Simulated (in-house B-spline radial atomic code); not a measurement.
Atomic self-consistent-field run: No3+ (with a hole in an inner shell). Method: Dirac-Hartree-Fock, average of the jj configuration, Fermi nucleus of rms radius 5.89892 fm. Calculated with an all-electron radial atomic-structure program (B-spline basis).

In the input, a minus or plus after the letter marks the j = l - 1/2 or j = l + 1/2 subshell.

Command:
```bash
python run_scf.py task.json out
```
Settings (nuclear radius in fm, mass in u):
```
Z                102
configuration    1s2 2s2 2p-2 2p+3 3s2 3p6 3d10 4s2 4p6 4d10 4f14 5s2 5p6 5d10 5f14 6s2 6p6
hamiltonian      dirac
method           hf
spin_polarised   False
nucleus          fermi
rms_radius       5.89892
atomic_mass      259.101
speed_of_light   137.035999084
```

Output (hartree, bohr):
```
 radial grid: 77 intervals, B-splines of order 8, outer radius 51.8919 bohr

 iter        energy (Eh)    residual
    1      -35927.194883    2.24e+00
    2      -35929.304013    3.80e-01
    3      -35933.353261    7.02e-02
    4      -35933.393093    3.01e-02
    5      -35933.399948    7.03e-03
    6      -35933.400404    7.42e-04
    7      -35933.400423    4.31e-04
    8      -35933.400426    8.62e-05
    9      -35933.400427    4.34e-06
   10      -35933.400427    1.72e-06
   11      -35933.400427    1.57e-07

 total energy                    -35933.40043
 kinetic                           47124.0747
 electron-nucleus                 -95642.7614
 electron-electron                 12585.2863

 first-order corrections (not in the total)
   Gaunt                            58.0403
   retardation                      -5.8297
   frequency dependence             -1.3135
   self-energy                      53.6820
   Uehling                         -16.0536
   Wichmann-Kroll                    0.9486
   recoil                            0.0424

 orbital      occ     eigenvalue          <r>       <r^2>       <1/r>       r_max    small
 1s1/2      2.000     -5545.6311    0.0116159 0.000192709     149.438    0.006637  1.63e-01
 2s1/2      2.000     -1094.9680    0.0476958  0.00277195     38.8933     0.04104  3.94e-02
 2p1/2      2.000     -1062.2921    0.0379622  0.00185688     38.9416     0.02829  3.97e-02
 2p3/2      3.000      -821.9606    0.0497335  0.00302273     25.7305     0.03858  3.19e-02
 3s1/2      2.000      -291.3677     0.124483   0.0179164     14.0129      0.1163  1.39e-02
 3p1/2      2.000      -275.6896     0.116028   0.0158657      13.946      0.1067  1.38e-02
 3p3/2      4.000      -217.5952     0.136502   0.0217398     10.4823      0.1268  1.17e-02
 3d3/2      4.000      -193.4848      0.11685   0.0160332     10.3436     0.09634  1.15e-02
 3d5/2      6.000      -182.2324     0.122854   0.0175965     9.70633      0.1016  1.09e-02
 4s1/2      2.000       -81.4573     0.267642   0.0810268     6.00776      0.2572  5.23e-03
 4p1/2      2.000       -73.9317     0.264006   0.0795024     5.90855      0.2519  5.14e-03
 4p3/2      4.000       -57.7625     0.301801    0.103555     4.74368      0.2887  4.33e-03
 4d3/2      4.000       -45.9079     0.294119   0.0996484     4.56894      0.2745  4.10e-03
 4d5/2      6.000       -42.9716     0.305169    0.107048     4.34417      0.2849  3.89e-03
 4f5/2      6.000       -27.0490     0.286123   0.0948325     4.11413      0.2362  3.54e-03
 4f7/2      8.000       -26.2255      0.29135   0.0981719     4.02939      0.2406  3.46e-03
 5s1/2      2.000       -20.4076     0.544173    0.331144     2.70908      0.5213  1.80e-03
 5p1/2      2.000       -17.1491     0.558725    0.350744     2.60074      0.5301  1.70e-03
 5p3/2      4.000       -12.9041     0.636902    0.455501      2.1603      0.6016  1.39e-03
 5d3/2      4.000        -8.0410     0.691476     0.54342      1.9421      0.6318  1.16e-03
 5d5/2      6.000        -7.3755     0.719145    0.587649     1.85026      0.6551  1.08e-03
 5f5/2      6.000        -1.7819     0.951121     1.08412     1.38433      0.7526  6.46e-04
 5f7/2      8.000        -1.6740     0.982232      1.1606     1.34076      0.7691  6.12e-04
 6s1/2      2.000        -3.9400      1.20187     1.61703     1.12659       1.095  4.40e-04
 6p1/2      2.000        -2.8442      1.31078     1.93253     1.02243       1.172  3.71e-04
 6p3/2      4.000        -2.1087      1.56253     2.74458    0.825356        1.38  2.56e-04
```

Time taken, with all properties: 1.8 s on 1 thread of Arm Neoverse V1, on a shared host.

For the Dirac Hamiltonian the kinetic term is c α·p + (β - 1)c².
